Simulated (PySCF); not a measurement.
PySCF input (BLYP/def2-TZVPD):

```python
from pyscf import gto, scf, dft

mol = gto.M(
    atom='''
    Te    0.00000000    0.00000000    0.00000000
    ''',
    basis='def2-tzvpd',
    ecp='def2-tzvp',
    charge=0,
    spin=2,
    symmetry='D2h',
    verbose=4,
)

mf = dft.UKS(mol, xc='blyp').density_fit(auxbasis='def2-universal-jkfit')
mf.grids.level = 3
mf.conv_tol = 1e-9
mf.max_cycle = 100
mf.max_memory = 1500
mf.kernel()
if not mf.converged:
    mf = mf.newton()
    mf.kernel(mf.make_rdm1())
mf.analyze()
```

Output:

```
PySCF version 2.14.0

[INPUT] verbose = 4
[INPUT] num. atoms = 1
[INPUT] num. electrons = 24
[INPUT] charge = 0
[INPUT] spin (= nelec alpha-beta = 2S) = 2
[INPUT] symmetry D2h subgroup None
[INPUT] Mole.unit = angstrom
[INPUT] Symbol           X                Y                Z      unit          X                Y                Z       unit  Magmom
[INPUT]  1 Te     0.000000000000   0.000000000000   0.000000000000 AA    0.000000000000   0.000000000000   0.000000000000 Bohr   0.0

nuclear repulsion = 0
point group symmetry = SO3, use subgroup D2h
symmetry origin: [0. 0. 0.]
symmetry axis x: [1. 0. 0.]
symmetry axis y: [0. 1. 0.]
symmetry axis z: [0. 0. 1.]
num. orbitals of irrep Ag = 15
num. orbitals of irrep B1g = 4
num. orbitals of irrep B2g = 4
num. orbitals of irrep B3g = 4
num. orbitals of irrep Au = 2
num. orbitals of irrep B1u = 10
num. orbitals of irrep B2u = 10
num. orbitals of irrep B3u = 10
number of shells = 19
number of NR pGTOs = 101
number of NR cGTOs = 59
basis = def2-tzvpd
ecp = def2-tzvp

******** <class 'pyscf.df.df_jk.DFSymAdaptedUKS'> ********
method = DFSymAdaptedUKS
initial guess = minao
damping factor = 0
level_shift factor = 0
DIIS = <class 'pyscf.scf.diis.CDIIS'>
diis_start_cycle = 1
diis_space = 8
diis_damp = 0
SCF conv_tol = 1e-09
SCF conv_tol_grad = None
SCF max_cycles = 100
direct_scf = False
number electrons alpha = 13  beta = 11
XC library pyscf.dft.libxc version 7.1.2
    S. Lehtola, C. Steigemann, M. J. T. Oliveira, and M. A. L. Marques,  SoftwareX 7, 1–5 (2018)
XC functionals = blyp
    A. D. Becke,  Phys. Rev. A 38, 3098 (1988)
    C. Lee, W. Yang, and R. G. Parr,  Phys. Rev. B 37, 785 (1988)
    B. Miehlich, A. Savin, H. Stoll, and H. Preuss,  Chem. Phys. Lett. 157, 200 (1989)
radial grids:
    Treutler-Ahlrichs [JCP 102, 346 (1995); DOI:10.1063/1.469408] (M4) radial grids

becke partition: Becke, JCP 88, 2547 (1988); DOI:10.1063/1.454033
pruning grids: <function nwchem_prune>
grids dens level: 3
symmetrized grids: D2h
atomic radii adjust function: <function treutler_atomic_radii_adjust>
[...]
beta  HOMO (B1u) = -0.189392447620671  LUMO (B2u) = -0.188209609824713
  HOMO = -0.189392447621  LUMO = -0.188209609825  gap/eV = 0.03219
Extra cycle  E= -267.934132599502  delta_E= -1.42e-12  |g|= 4.51e-07  |ddm|= 2.87e-06
converged SCF energy = -267.934132599502  <S^2> = 2.0020174  2S+1 = 3.0013447
**** SCF Summaries ****
Total Energy =                        -267.934132599501879
Nuclear Repulsion Energy =               0.000000000000000
One-electron Energy =                 -466.782121401925849
Two-electron Energy =                  198.847988802423970
Two-electron Coulomb Energy =          219.530794086988152
DFT Exchange-Correlation Energy =      -20.682805284564189
HOMO-LUMO gap [eV] =                     0.032186655864858
Wave-function symmetry = B1g
alpha occupancy for each irrep:     Ag  B1g  B2g  B3g   Au  B1u  B2u  B3u
                                     4    1    1    1    0    2    2    2
beta  occupancy for each irrep:     Ag  B1g  B2g  B3g   Au  B1u  B2u  B3u
                                     4    1    1    1    0    2    1    1
**** MO energy ****
alpha MO #1 (Ag #1), energy= -6.06272926257651 occ= 1
alpha MO #2 (B2u #1), energy= -4.23846674143006 occ= 1
alpha MO #3 (B3u #1), energy= -4.2384667051382 occ= 1
alpha MO #4 (B1u #1), energy= -4.22190532361942 occ= 1
alpha MO #5 (Ag #2), energy= -1.52304025579807 occ= 1
alpha MO #6 (B1g #1), energy= -1.52304025592046 occ= 1
alpha MO #7 (B3g #1), energy= -1.50893354792353 occ= 1
alpha MO #8 (B2g #1), energy= -1.5089335201944 occ= 1
alpha MO #9 (Ag #3), energy= -1.50428517494697 occ= 1
alpha MO #10 (Ag #4), energy= -0.569594640473335 occ= 1
alpha MO #11 (B2u #2), energy= -0.239406751033083 occ= 1
alpha MO #12 (B3u #2), energy= -0.239406738483819 occ= 1
alpha MO #13 (B1u #2), energy= -0.20587202052661 occ= 1
alpha MO #14 (Ag #5), energy= -0.00420170622378535 occ= 0
alpha MO #15 (B2u #3), energy= 0.0171976043605317 occ= 0
alpha MO #16 (B3u #3), energy= 0.0171976204472042 occ= 0
alpha MO #17 (B1u #3), energy= 0.0196036362323575 occ= 0
alpha MO #18 (Ag #6), energy= 0.0550366634470043 occ= 0
alpha MO #19 (B1g #2), energy= 0.0550366635489485 occ= 0
alpha MO #20 (B3g #2), energy= 0.0627685648960674 occ= 0
alpha MO #21 (B2g #2), energy= 0.0627685800757036 occ= 0
alpha MO #22 (Ag #7), energy= 0.0662536001171334 occ= 0
alpha MO #23 (B2u #4), energy= 0.188706027769098 occ= 0
alpha MO #24 (B3u #4), energy= 0.188706051898563 occ= 0
alpha MO #25 (B1u #4), energy= 0.19984459788529 occ= 0
alpha MO #26 (Ag #8), energy= 0.283775033972376 occ= 0
alpha MO #27 (B1g #3), energy= 0.283775034203495 occ= 0
alpha MO #28 (B3g #3), energy= 0.299779012665022 occ= 0
alpha MO #29 (B2g #3), energy= 0.299779017094211 occ= 0
alpha MO #30 (Ag #9), energy= 0.305259542019823 occ= 0
alpha MO #31 (Ag #10), energy= 0.399071652440891 occ= 0
alpha MO #32 (B2u #5), energy= 0.712104431603634 occ= 0
alpha MO #33 (B3u #5), energy= 0.712104431603634 occ= 0
alpha MO #34 (Au #1), energy= 0.733374334147493 occ= 0
alpha MO #35 (B1u #5), energy= 0.733374333916532 occ= 0
alpha MO #36 (B2u #6), energy= 0.746483744378536 occ= 0
alpha MO #37 (B3u #6), energy= 0.746483747444417 occ= 0
alpha MO #38 (B1u #6), energy= 0.751095025032158 occ= 0
alpha MO #39 (B2u #7), energy= 0.958485406126051 occ= 0
alpha MO #40 (B3u #7), energy= 0.958485432495173 occ= 0
alpha MO #41 (B1u #7), energy= 0.983780093073897 occ= 0
alpha MO #42 (Ag #11), energy= 1.33396834350517 occ= 0
alpha MO #43 (B1g #4), energy= 1.33396834373543 occ= 0
alpha MO #44 (B3g #4), energy= 1.35527081218735 occ= 0
alpha MO #45 (B2g #4), energy= 1.3552708229702 occ= 0
alpha MO #46 (Ag #12), energy= 1.36286471321903 occ= 0
alpha MO #47 (B2u #8), energy= 2.71964241227223 occ= 0
alpha MO #48 (B3u #8), energy= 2.71964241227222 occ= 0
alpha MO #49 (Au #2), energy= 2.73244446581347 occ= 0
alpha MO #50 (B1u #8), energy= 2.73244446580689 occ= 0
alpha MO #51 (B2u #9), energy= 2.7401470883657 occ= 0
alpha MO #52 (B3u #9), energy= 2.74014711632371 occ= 0
alpha MO #53 (B1u #9), energy= 2.74275988477603 occ= 0
alpha MO #54 (Ag #13), energy= 3.653708456066 occ= 0
alpha MO #55 (B2u #10), energy= 38.5874862332338 occ= 0
alpha MO #56 (B3u #10), energy= 38.5874862395809 occ= 0
alpha MO #57 (B1u #10), energy= 38.5949531859572 occ= 0
alpha MO #58 (Ag #14), energy= 40.5450543268557 occ= 0
alpha MO #59 (Ag #15), energy= 104.097946820177 occ= 0
beta  MO #1 (Ag #1), energy= -6.05809228983437 occ= 1
beta  MO #2 (B2u #1), energy= -4.23249103045224 occ= 1
beta  MO #3 (B3u #1), energy= -4.23249098916718 occ= 1
beta  MO #4 (B1u #1), energy= -4.22001981431179 occ= 1
beta  MO #5 (Ag #2), energy= -1.51258479120105 occ= 1
beta  MO #6 (B1g #1), energy= -1.51258479099882 occ= 1
beta  MO #7 (B3g #1), energy= -1.50314611754021 occ= 1
beta  MO #8 (B2g #1), energy= -1.50314607951195 occ= 1
beta  MO #9 (Ag #3), energy= -1.49980133151641 occ= 1
beta  MO #10 (Ag #4), energy= -0.528955907685809 occ= 1
beta  MO #11 (B1u #2), energy= -0.189392447620671 occ= 1
beta  MO #12 (B2u #2), energy= -0.188209609824713 occ= 0
beta  MO #13 (B3u #2), energy= -0.188209512904876 occ= 0
beta  MO #14 (Ag #5), energy= 0.00330172548360519 occ= 0
beta  MO #15 (B1u #3), energy= 0.0195109979195598 occ= 0
beta  MO #16 (B2u #3), energy= 0.0222152435718153 occ= 0
beta  MO #17 (B3u #3), energy= 0.022215257460469 occ= 0
beta  MO #18 (B3g #2), energy= 0.0691959276543621 occ= 0
beta  MO #19 (B2g #2), energy= 0.069195951104897 occ= 0
beta  MO #20 (Ag #6), energy= 0.0748058105017401 occ= 0
beta  MO #21 (Ag #7), energy= 0.0751750181235828 occ= 0
beta  MO #22 (B1g #2), energy= 0.0752596995242913 occ= 0
beta  MO #23 (B1u #4), energy= 0.203384007439546 occ= 0
beta  MO #24 (B2u #4), energy= 0.205701876381079 occ= 0
beta  MO #25 (B3u #4), energy= 0.205701915775326 occ= 0
beta  MO #26 (B3g #3), energy= 0.320778962584136 occ= 0
beta  MO #27 (B2g #3), energy= 0.320779018683719 occ= 0
beta  MO #28 (Ag #8), energy= 0.324661739414125 occ= 0
beta  MO #29 (Ag #9), energy= 0.325664663520244 occ= 0
beta  MO #30 (B1g #3), energy= 0.325733782568707 occ= 0
beta  MO #31 (Ag #10), energy= 0.420581226563509 occ= 0
beta  MO #32 (Au #1), energy= 0.775368481870215 occ= 0
beta  MO #33 (B1u #5), energy= 0.775368483347819 occ= 0
beta  MO #34 (B2u #5), energy= 0.776688728128113 occ= 0
beta  MO #35 (B3u #5), energy= 0.776688728128233 occ= 0
beta  MO #36 (B2u #6), energy= 0.777343501634135 occ= 0
beta  MO #37 (B3u #6), energy= 0.777343581426458 occ= 0
beta  MO #38 (B1u #6), energy= 0.777885975969327 occ= 0
beta  MO #39 (B2u #7), energy= 0.990870118813593 occ= 0
beta  MO #40 (B3u #7), energy= 0.990870194638366 occ= 0
beta  MO #41 (B1u #7), energy= 0.993535080982699 occ= 0
beta  MO #42 (Ag #11), energy= 1.3774085435268 occ= 0
beta  MO #43 (B1g #4), energy= 1.37742222662153 occ= 0
```
